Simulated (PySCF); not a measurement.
PySCF input for C3H7NSi2, SMILES [SiH3]C1=C[SiH2]N=C1, M06-2X/def2-TZVP. Coordinates come from a PBE0-D3(BJ)/def2-SVP optimisation. The geometry has at least one imaginary mode, so it is a saddle point at that level. This is a generated structure with no PubChem entry under its InChIKey; it may be hypothetical.

```python
import numpy as np
from pyscf import gto, scf, dft, lo
from pyscf.data import radii
from pyscf.prop.polarizability import rks as pol

mol = gto.M(
    atom='''
    Si   -0.09273197   -2.44271706   -0.00000000
    C    -0.03193031   -0.55885804    0.00000000
    C    -1.12355928    0.24401833    0.00000000
    Si   -0.44832630    2.00037091   -0.00000000
    N     1.25502520    1.50057934    0.00000000
    C     1.25874161    0.22360773   -0.00000000
    H    -0.80966100   -2.93808947   -1.21339021
    H     1.29943528   -2.98527725   -0.00000000
    H    -0.80966100   -2.93808947    1.21339020
    H    -2.14611653   -0.14351951    0.00000000
    H    -0.78798922    2.78824897    1.21930942
    H    -0.78798922    2.78824897   -1.21930941
    H     2.21210894   -0.33533967    0.00000000
    ''',
    basis='def2-TZVP',
    charge=0,
    spin=0,
    symmetry=True,
    max_memory=1600,
    verbose=4,
)
mf = dft.RKS(mol, xc='m06-2x').density_fit(auxbasis='def2-universal-jkfit')
mf.grids.level = 4
mf.conv_tol = 1e-10
mf.max_cycle = 100
mf.kernel()
mf.analyze()

# [left out here: the lines that compute and print the populations, bond orders and multipoles]
```

Program output:

```
PySCF version 2.14.0

[INPUT] verbose = 4
[INPUT] num. atoms = 13
[INPUT] num. electrons = 60
[INPUT] charge = 0
[INPUT] spin (= nelec alpha-beta = 2S) = 0
[INPUT] symmetry True subgroup None
[INPUT] Mole.unit = angstrom
[INPUT] Symbol           X                Y                Z      unit          X                Y                Z       unit  Magmom
[INPUT]  1 Si    -0.092731970000  -2.442717060000   0.000000000000 AA   -0.175238026291  -4.616066243203   0.000000000000 Bohr   0.0
[INPUT]  2 C     -0.031930310000  -0.558858040000   0.000000000000 AA   -0.060339540972  -1.056088638111   0.000000000000 Bohr   0.0
[INPUT]  3 C     -1.123559280000   0.244018330000   0.000000000000 AA   -2.123219323914   0.461127813074   0.000000000000 Bohr   0.0
[INPUT]  4 Si    -0.448326300000   2.000370910000   0.000000000000 AA   -0.847213921440   3.780153167447   0.000000000000 Bohr   0.0
[INPUT]  5 N      1.255025200000   1.500579340000   0.000000000000 AA    2.371653907427   2.835683980781   0.000000000000 Bohr   0.0
[INPUT]  6 C      1.258741610000   0.223607730000   0.000000000000 AA    2.378676904494   0.422557369036   0.000000000000 Bohr   0.0
[INPUT]  7 H     -0.809661000000  -2.938089470000  -1.213390210000 AA   -1.530037543741  -5.552184427769  -2.292975179128 Bohr   0.0
[INPUT]  8 H      1.299435280000  -2.985277250000   0.000000000000 AA    2.455576795798  -5.641356408395   0.000000000000 Bohr   0.0
[INPUT]  9 H     -0.809661000000  -2.938089470000   1.213390200000 AA   -1.530037543741  -5.552184427769   2.292975160231 Bohr   0.0
[INPUT] 10 H     -2.146116530000  -0.143519510000   0.000000000000 AA   -4.055572473102  -0.271212567432   0.000000000000 Bohr   0.0
[INPUT] 11 H     -0.787989220000   2.788248970000   1.219309420000 AA   -1.489083814910   5.269026920401   2.304160864902 Bohr   0.0
[INPUT] 12 H     -0.787989220000   2.788248970000  -1.219309410000 AA   -1.489083814910   5.269026920401  -2.304160846005 Bohr   0.0
[...]
MO #240 (A' #161), energy= 32.2151407050904 occ= 0
 ** Mulliken pop on meta-lowdin orthogonal AOs  **
 ** Mulliken pop  **
pop of  0 Si 1s           1.99999
pop of  0 Si 2s           1.99968
pop of  0 Si 3s           1.06152
pop of  0 Si 4s           0.00323
pop of  0 Si 5s           0.00022
pop of  0 Si 2px          1.99993
pop of  0 Si 2py          1.99993
pop of  0 Si 2pz          1.99994
pop of  0 Si 3px          0.83883
pop of  0 Si 3py          0.69858
pop of  0 Si 3pz          0.84184
pop of  0 Si 4px          0.00845
pop of  0 Si 4py          0.00843
pop of  0 Si 4pz          0.00955
pop of  0 Si 5px          0.00038
pop of  0 Si 5py          0.00096
pop of  0 Si 5pz          0.00027
pop of  0 Si 6px          0.00002
pop of  0 Si 6py          0.00005
pop of  0 Si 6pz          0.00002
pop of  0 Si 3dxy         0.00277
pop of  0 Si 3dyz         0.00576
pop of  0 Si 3dz^2        0.00708
pop of  0 Si 3dxz         0.00699
pop of  0 Si 3dx2-y2      0.00770
pop of  0 Si 4dxy         0.00205
pop of  0 Si 4dyz         0.00098
pop of  0 Si 4dz^2        0.00115
pop of  0 Si 4dxz         0.00140
pop of  0 Si 4dx2-y2      0.00118
pop of  0 Si 4f-3         0.00059
pop of  0 Si 4f-2         0.00003
pop of  0 Si 4f-1         0.00040
pop of  0 Si 4f+0         0.00005
pop of  0 Si 4f+1         0.00075
pop of  0 Si 4f+2         0.00007
pop of  0 Si 4f+3         0.00016
pop of  1 C 1s            1.99995
pop of  1 C 2s            1.06216
pop of  1 C 3s            0.00241
pop of  1 C 4s            0.00120
pop of  1 C 5s            0.00016
pop of  1 C 2px           1.03310
pop of  1 C 2py           1.15803
pop of  1 C 2pz           0.97926
pop of  1 C 3px           0.00278
pop of  1 C 3py           0.00130
pop of  1 C 3pz           0.00385
pop of  1 C 4px           0.00053
pop of  1 C 4py           0.00150
pop of  1 C 4pz           0.00034
pop of  1 C 3dxy          0.00071
pop of  1 C 3dyz          0.00038
pop of  1 C 3dz^2         0.00216
pop of  1 C 3dxz          0.00048
pop of  1 C 3dx2-y2       0.00122
pop of  1 C 4dxy          0.00053
pop of  1 C 4dyz          0.00019
pop of  1 C 4dz^2         0.00036
pop of  1 C 4dxz          0.00007
pop of  1 C 4dx2-y2       0.00050
pop of  1 C 4f-3          0.00083
pop of  1 C 4f-2          0.00002
pop of  1 C 4f-1          0.00065
pop of  1 C 4f+0          0.00029
pop of  1 C 4f+1          0.00038
pop of  1 C 4f+2          0.00006
pop of  1 C 4f+3          0.00010
pop of  2 C 1s            1.99995
pop of  2 C 2s            1.08260
pop of  2 C 3s            0.00266
pop of  2 C 4s            0.00151
pop of  2 C 5s            0.00016
pop of  2 C 2px           1.10183
pop of  2 C 2py           1.19481
pop of  2 C 2pz           0.93114
pop of  2 C 3px           0.00271
pop of  2 C 3py           0.00251
pop of  2 C 3pz           0.00507
pop of  2 C 4px           0.00068
pop of  2 C 4py           0.00111
pop of  2 C 4pz           0.00028
pop of  2 C 3dxy          0.00144
pop of  2 C 3dyz          0.00007
pop of  2 C 3dz^2         0.00224
pop of  2 C 3dxz          0.00115
pop of  2 C 3dx2-y2       0.00090
pop of  2 C 4dxy          0.00046
pop of  2 C 4dyz          0.00018
pop of  2 C 4dz^2         0.00023
pop of  2 C 4dxz          0.00010
pop of  2 C 4dx2-y2       0.00046
pop of  2 C 4f-3          0.00059
pop of  2 C 4f-2          0.00007
pop of  2 C 4f-1          0.00042
pop of  2 C 4f+0          0.00017
pop of  2 C 4f+1          0.00063
pop of  2 C 4f+2          0.00003
pop of  2 C 4f+3          0.00030
pop of  3 Si 1s           1.99999
pop of  3 Si 2s           1.99968
pop of  3 Si 3s           1.01878
pop of  3 Si 4s           0.00552
pop of  3 Si 5s           0.00028
pop of  3 Si 2px          1.99992
pop of  3 Si 2py          1.99993
pop of  3 Si 2pz          1.99994
pop of  3 Si 3px          0.55731
pop of  3 Si 3py          0.72665
pop of  3 Si 3pz          0.85198
pop of  3 Si 4px          0.01201
pop of  3 Si 4py          0.00902
pop of  3 Si 4pz          0.00949
pop of  3 Si 5px          0.00092
pop of  3 Si 5py          0.00073
pop of  3 Si 5pz          0.00036
pop of  3 Si 6px          0.00005
pop of  3 Si 6py          0.00005
pop of  3 Si 6pz          0.00002
pop of  3 Si 3dxy         0.00922
pop of  3 Si 3dyz         0.00942
pop of  3 Si 3dz^2        0.00742
pop of  3 Si 3dxz         0.01057
pop of  3 Si 3dx2-y2      0.00592
pop of  3 Si 4dxy         0.00168
pop of  3 Si 4dyz         0.00261
pop of  3 Si 4dz^2        0.00103
pop of  3 Si 4dxz         0.00044
pop of  3 Si 4dx2-y2      0.00220
pop of  3 Si 4f-3         0.00025
pop of  3 Si 4f-2         0.00061
pop of  3 Si 4f-1         0.00097
pop of  3 Si 4f+0         0.00026
pop of  3 Si 4f+1         0.00031
pop of  3 Si 4f+2         0.00030
pop of  3 Si 4f+3         0.00057
pop of  4 N 1s            1.99996
pop of  4 N 2s            1.46177
pop of  4 N 3s            0.00780
pop of  4 N 4s            0.00179
pop of  4 N 5s            0.00011
pop of  4 N 2px           1.53972
pop of  4 N 2py           1.31784
pop of  4 N 2pz           1.12619
pop of  4 N 3px           0.00986
pop of  4 N 3py           0.00472
pop of  4 N 3pz           0.00477
pop of  4 N 4px           0.00102
pop of  4 N 4py           0.00035
pop of  4 N 4pz           0.00020
pop of  4 N 3dxy          0.00211
pop of  4 N 3dyz          0.00196
pop of  4 N 3dz^2         0.00344
pop of  4 N 3dxz          0.00170
pop of  4 N 3dx2-y2       0.00488
pop of  4 N 4dxy          0.00020
pop of  4 N 4dyz          0.00002
pop of  4 N 4dz^2         0.00040
pop of  4 N 4dxz          0.00031
pop of  4 N 4dx2-y2       0.00028
pop of  4 N 4f-3          0.00054
pop of  4 N 4f-2          0.00003
pop of  4 N 4f-1          0.00026
pop of  4 N 4f+0          0.00009
pop of  4 N 4f+1          0.00017
pop of  4 N 4f+2          0.00002
pop of  4 N 4f+3          0.00009
pop of  5 C 1s            1.99995
pop of  5 C 2s            1.00413
pop of  5 C 3s            0.00490
pop of  5 C 4s            0.00085
pop of  5 C 5s            0.00015
pop of  5 C 2px           1.05904
pop of  5 C 2py           0.97589
pop of  5 C 2pz           0.86915
pop of  5 C 3px           0.00468
pop of  5 C 3py           0.00752
pop of  5 C 3pz           0.00162
pop of  5 C 4px           0.00051
pop of  5 C 4py           0.00138
pop of  5 C 4pz           0.00035
pop of  5 C 3dxy          0.00405
pop of  5 C 3dyz          0.00279
pop of  5 C 3dz^2         0.00186
pop of  5 C 3dxz          0.00097
pop of  5 C 3dx2-y2       0.00164
pop of  5 C 4dxy          0.00035
pop of  5 C 4dyz          0.00004
pop of  5 C 4dz^2         0.00029
pop of  5 C 4dxz          0.00008
pop of  5 C 4dx2-y2       0.00049
pop of  5 C 4f-3          0.00076
pop of  5 C 4f-2          0.00003
pop of  5 C 4f-1          0.00059
pop of  5 C 4f+0          0.00024
pop of  5 C 4f+1          0.00052
pop of  5 C 4f+2          0.00001
pop of  5 C 4f+3          0.00013
pop of  6 H 1s            1.08071
pop of  6 H 2s            0.00311
pop of  6 H 3s            0.00062
pop of  6 H 2px           0.00101
pop of  6 H 2py           0.00046
pop of  6 H 2pz           0.00277
pop of  7 H 1s            1.08648
pop of  7 H 2s            0.00288
pop of  7 H 3s            0.00056
pop of  7 H 2px           0.00353
pop of  7 H 2py           0.00060
pop of  7 H 2pz           0.00005
pop of  8 H 1s            1.08071
pop of  8 H 2s            0.00311
pop of  8 H 3s            0.00062
pop of  8 H 2px           0.00101
pop of  8 H 2py           0.00046
pop of  8 H 2pz           0.00277
pop of  9 H 1s            0.86437
pop of  9 H 2s            0.00469
pop of  9 H 3s            0.00271
pop of  9 H 2px           0.00071
pop of  9 H 2py           0.00013
pop of  9 H 2pz           0.00009
pop of  10 H 1s           1.08009
pop of  10 H 2s           0.00374
pop of  10 H 3s           0.00065
pop of  10 H 2px          0.00032
pop of  10 H 2py          0.00123
pop of  10 H 2pz          0.00312
pop of  11 H 1s           1.08009
pop of  11 H 2s           0.00374
pop of  11 H 3s           0.00065
pop of  11 H 2px          0.00032
pop of  11 H 2py          0.00123
pop of  11 H 2pz          0.00312
pop of  12 H 1s           0.88111
pop of  12 H 2s           0.00532
pop of  12 H 3s           0.00299
pop of  12 H 2px          0.00103
pop of  12 H 2py          0.00022
pop of  12 H 2pz          0.00001
 [note: PySCF takes these on meta-Lowdin orbitals]
 ** Mulliken atomic charges  **
charge of    0Si =      0.48907
charge of    1C =     -0.25548
charge of    2C =     -0.33644
charge of    3Si =      0.75358
charge of    4N =     -0.49263
charge of    5C =      0.05506
charge of    6H =     -0.08869
charge of    7H =     -0.09410
charge of    8H =     -0.08869
charge of    9H =      0.12729
charge of   10H =     -0.08915
charge of   11H =     -0.08915
charge of   12H =      0.10932
Dipole moment(X, Y, Z, Debye): -1.60739, -1.15060,  0.00000
Mulliken charges [ 0.2065 -0.1252 -0.3077  0.3922 -0.319  -0.0438 -0.0165 -0.0248 -0.0165
  0.1494 -0.0166 -0.0166  0.1386] spin [0. 0. 0. 0. 0. 0. 0. 0. 0. 0. 0. 0. 0.]
lowdin charges [ 0.3078 -0.2949 -0.2129  0.3    -0.01   -0.2202 -0.0301 -0.0303 -0.0301
  0.1365 -0.0248 -0.0248  0.1338] spin [0. 0. 0. 0. 0. 0. 0. 0. 0. 0. 0. 0. 0.]
meta_lowdin charges [ 0.4891 -0.2555 -0.3364  0.7536 -0.4926  0.0551 -0.0887 -0.0941 -0.0887
  0.1273 -0.0892 -0.0892  0.1093] spin [0. 0. 0. 0. 0. 0. 0. 0. 0. 0. 0. 0. 0.]
IAO charges [ 0.6344 -0.3172 -0.4117  0.9232 -0.5624  0.046  -0.1201 -0.1249 -0.1201
  0.1564 -0.1205 -0.1205  0.1373] spin [0. 0. 0. 0. 0. 0. 0. 0. 0. 0. 0. 0. 0.]
bond order Si1-C2: Mayer 0.967, Wiberg (Lowdin) 1.068
bond order Si1-C3: Mayer 0.040, Wiberg (Lowdin) 0.230
bond order C2-C3: Mayer 1.784, Wiberg (Lowdin) 1.938
bond order C2-Si4: Mayer 0.055, Wiberg (Lowdin) 0.305
bond order C3-Si4: Mayer 0.935, Wiberg (Lowdin) 1.056
bond order C2-N5: Mayer -0.007, Wiberg (Lowdin) 0.189
bond order C3-N5: Mayer 0.059, Wiberg (Lowdin) 0.134
bond order Si4-N5: Mayer 1.045, Wiberg (Lowdin) 1.214
bond order Si1-C6: Mayer 0.008, Wiberg (Lowdin) 0.135
bond order C2-C6: Mayer 0.944, Wiberg (Lowdin) 1.174
bond order C3-C6: Mayer -0.015, Wiberg (Lowdin) 0.252
bond order Si4-C6: Mayer 0.072, Wiberg (Lowdin) 0.370
bond order N5-C6: Mayer 1.919, Wiberg (Lowdin) 2.292
bond order Si1-H7: Mayer 0.957, Wiberg (Lowdin) 0.950
bond order Si1-H8: Mayer 0.954, Wiberg (Lowdin) 0.947
bond order Si1-H9: Mayer 0.957, Wiberg (Lowdin) 0.950
bond order C2-H10: Mayer -0.012, Wiberg (Lowdin) 0.107
bond order C3-H10: Mayer 0.951, Wiberg (Lowdin) 0.861
bond order Si4-H11: Mayer 0.953, Wiberg (Lowdin) 0.925
bond order Si4-H12: Mayer 0.953, Wiberg (Lowdin) 0.925
bond order C6-H13: Mayer 0.955, Wiberg (Lowdin) 0.853
dipole / D [-1.6074 -1.1506  0.    ] traceless quadrupole (Buckingham) / D A [[ 1.335  -6.9343 -0.    ]
 [-6.9343 -0.8332  0.    ]
 [-0.      0.     -0.5018]]
ESP charges [ 0.0963  0.083  -0.5072  0.5871 -0.607   0.3159 -0.0274 -0.0419 -0.0274
  0.2235 -0.0707 -0.0707  0.0468]
Isotropic polarizability 89.7137836517
Polarizability anisotropy 44.7496478763
 [note: both in bohr^3; this anisotropy is taken from the diagonal elements only and leaves out the xy element, -7.13 bohr^3, so it depends on the axes and is below the full anisotropy]
```

The calculation finished and met its thresholds.

Cost: about 11 core-minutes (a rough figure).
